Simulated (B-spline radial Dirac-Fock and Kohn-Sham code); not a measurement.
## U 7s: cross section and angular parameters

System: the free uranium atom in the configuration [Rn] 5f3 6d1 7s2; threshold 5.54 eV (orbital energy of the model). Model: Dirac-Hartree-Slater photoionisation with a Latter tail; cross sections with all multipoles, angular parameters from the dipole term and its interference with E2. Program: a radial atomic solver.

Input file task.json (cfg lists n, l and occupation; rrms is the nuclear radius in fm):

```json
{"items": [{
  "Z": 92,
  "q": 0,
  "cfg": [[1, 0, 2], [2, 0, 2], [2, 1, 6], [3, 0, 2], [3, 1, 6], [3, 2, 10], [4, 0, 2], [4, 1, 6], [4, 2, 10], [4, 3, 14], [5, 0, 2], [5, 1, 6], [5, 2, 10], [5, 3, 3], [6, 0, 2], [6, 1, 6], [6, 2, 1], [7, 0, 2]],
  "A": 238,
  "rrms": 5.8571,
  "do": "xps",
  "hv": [56.8, 67.7, 80, 100, 101.0, 126.0, 150, 152.0, 174.0, 374.0, 464.0, 800, 847.0, 1000, 1250.0, 1253.6, 1440.0, 2350.0, 3180.0, 4000, 4030.0, 4230.0, 5414.7, 5740.0, 5790.0, 5910.0, 7190.0, 12500.0, 13900.0],
  "edges": {"K": 115606.0, "L1": 21757.0, "L2": 20948.0, "L3": 17166.0, "M1": 5548.0, "M2": 5182.0, "M3": 4303.0, "M4": 3728.0, "M5": 3552.0, "N1": 1439.0, "N2": 1271.0, "N3": 1043.0, "N4": 778.3, "N5": 736.2, "N6": 388.2, "N7": 377.4, "O1": 321.0, "O2": 257.0, "O3": 192.0, "O4": 102.8, "O5": 94.2}
}]}
```

Command: `python xray2_run.py task.json out`

```tsv
hν (eV)	σ (kb)	β	γ
56.8	19.0	-0.554	-0.082
67.7	14.8	-0.318	-0.083
80	11.9	-0.090	-0.069
100	8.98	0.201	-0.036
101	8.87	0.213	-0.034
126	6.80	0.480	0.014
150	5.54	0.668	0.061
152	5.45	0.681	0.064
174	4.64	0.808	0.105
374	1.76	1.302	0.350
464	1.31	1.389	0.414
800	0.601	1.553	0.541
847	0.552	1.566	0.551
1000	0.431	1.603	0.575
1250	0.306	1.645	0.590
1253.6	0.305	1.645	0.590
1440	0.246	1.668	0.590
2350	0.113	1.736	0.530
3180	0.0685	1.768	0.436
4000	0.0464	1.788	0.337
4030	0.0458	1.788	0.334
4230	0.0422	1.792	0.311
5414.7	0.0276	1.811	0.184
5740	0.0249	1.815	0.153
5790	?	?	?
5910	0.0237	1.816	0.137
7190	0.0167	1.828	0.031
12500	0.00598	1.854	-0.187
13900	0.00488	1.857	-0.201
```

Question: Give the values at 5790 eV.

Answer: σ = 0.0245 kb, β = 1.815, γ = 0.148. For an s subshell δ is negligible.

Values without a named source are computed, but for edge energies of neutral atoms, which are taken from tables.
